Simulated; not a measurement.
`C=C[SiH2][Si](O)(O)F` + HBr → `C=C[SiH2]Br` + `O[SiH](O)F`  (cleavage of the Si–Si bond)

Isolated molecules relaxed with PBE0-D4/def2-TZVP; ΔE leaves out vibrations. CCSD(T)/CBS adds triple-zeta CCSD(T) − MP2 to the extrapolated MP2 energy (def2 sets, frozen cores). This one scheme is used for every species. DFT in def2-TZVPP. B3LYP here is the variant with VWN-RPA as its local correlation; programs differ in this. For Br outer-core shells are correlated without core-valence functions, which leaves a few kJ/mol of doubt a bond. Scalar relativity is left out up to krypton. One conformer a species, not always the lowest.

```csv
level,ΔE (kcal/mol),difference from CCSD(T)/CBS
PBE-D4,-21.6,5.3
r2SCAN,-25.9,1.0
B3LYP,-26.6,0.3
MP2/def2-TZVPP,-28.7,-1.8
SCS-MP2/def2-TZVPP,-28.7,-1.8
CCSD/def2-TZVPP,-26.5,0.4
SCS-MP2/def2-QZVPP,-29.4,-2.5
HF/CBS(def2),-32.3,-5.4
MP2/CBS(def2),-29.9,-3.0
CCSD/CBS(def2),-27.7,-0.8
CCSD(T)/CBS,-26.9,0
```

Largest T1 diagnostic among the species: 0.013.

From PBE to PBE0 (25 % exact exchange), in def2-TZVPP and without D4, ΔE moves by −2.1 kcal/mol. In def2-TZVPP, CCSD(T) changes the Hartree–Fock value by +6.4 kcal/mol (the triples alone add +0.8 kcal/mol) and MP2 changes it by +3.4 kcal/mol.

CCSD(T)/CBS has its own doubt, a few kJ/mol and more with outer-core shells, so smaller differences from it don't rank the levels.

Wall times of runs on species here (2 to 14 atoms): PBE-D4/def2-TZVPP single point (4 runs), 0.55 to 6.5 s each on 2 to 4 threads, plus one NVIDIA H100 GPU for one of the runs; PBE0-D4/def2-TZVP vibrational analysis (3 runs), 3.5 to 88 s each on 2 to 4 threads. They ran on AMD EPYC 7R13 or Intel Xeon at 2.6 GHz (where recorded). Some hosts and some GPUs were shared with other jobs. The program was a development build.
